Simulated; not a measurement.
Coulomb parameter of the 5f shell of the curium ion Cm+ in the model configuration [Rn] 5f8 7s1, as a second difference U = [E(n + 0.5) + E(n - 0.5) - 2 E(n)] / (0.5)^2 with all orbitals relaxed. "Bare": the charge of the atom changes with n. "Screened": the 7s shell takes up the change at fixed total charge, which measures U(5f,5f) + U(7s,7s) - 2 U(5f,7s). Calculated with a radial shooting solver on a logarithmic mesh with Libxc functionals: scalar-relativistic Kohn-Sham, r2SCAN, spin-unpolarised, spherical densities, finite nucleus; meta-GGA in the generalised Kohn-Sham scheme; Fermi nuclear charge, rms radius 5.8153 fm. Estimate both.

Answer. U(bare) = 11.683 eV, U(screened by 7s) = 3.125 eV, against the Slater integral F0(5f,5f) = 19.552 eV with frozen orbitals.

Timing: 5 timed runs behind this needed 0.12 to 0.13 s of wall time each (median 0.13 s), on one thread (processor not recorded).
